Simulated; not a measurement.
Consider the substitution at a C–C bond: `CC(C)(C)I` + `[SiH3]N[SiH2]Cl` → `CN([SiH3])[SiH2]Cl` + `CC(C)I`.

Program: an electronic-structure code. Geometries: PBE0-D4/def2-TZVP. ΔE: electronic, gas phase. CCSD(T)/CBS is the MP2 limit (def2-TZVPP, def2-QZVPP) plus CCSD(T) − MP2 in def2-TZVPP, frozen cores. Functionals use def2-TZVPP. Elements past krypton have def2 core potentials. For I outer-core shells are correlated without core-valence functions, which leaves a few kJ/mol of doubt a bond. Each species was taken in one conformer, which may not be the lowest.

Task: Is it downhill or uphill in electronic energy at CCSD(T)/CBS, and by how much? (An estimate is asked.)

Result: Computed: Uphill: ΔE = +12.2 kcal/mol.

Task: What do these levels give: B97M-V, ωB97X-V, BLYP, CCSD/def2-SVP, MP2/def2-TZVPP, SCS-MP2/def2-TZVPP? (Best estimate.)

Result: the program gave: B97M-V 11.9, ωB97X-V 10.8, BLYP 9.2, CCSD/def2-SVP 10.7, MP2/def2-TZVPP 13.0, SCS-MP2/def2-TZVPP 12.0 kcal/mol.

Largest T1 diagnostic among the species: 0.010.

Leaving LDA and LC-ωPBE aside and taking each functional with its dispersion term where it has one, the values, not all of them listed here, spread over 2.3 kcal/mol, from BLYP-D4 to B97M-V. LDA lies +1.2 kcal/mol from PBE without D4. From BLYP to BHLYP (50 % exact exchange), in def2-TZVPP and without D4, ΔE moves by +1.1 kcal/mol. At CCSD(T), def2-SVP lies −1.3 kcal/mol from the extrapolated value and def2-TZVPP −0.4 kcal/mol.

Wall times of runs on species here (10 to 14 atoms): BLYP-D4/def2-TZVPP single point (4 runs), 1.1 to 3.1 s each on 2 to 4 threads, plus one NVIDIA H100 GPU for one of the runs; PBE0-D4/def2-TZVP vibrational analysis (4 runs), 87 s to 2.2 min each on 2 to 4 threads, plus one NVIDIA H100 GPU for one of the runs. They ran on various AMD EPYC and Arm Neoverse processors (where recorded). Some hosts and some GPUs were shared, so the times are rough. The program was a development build.
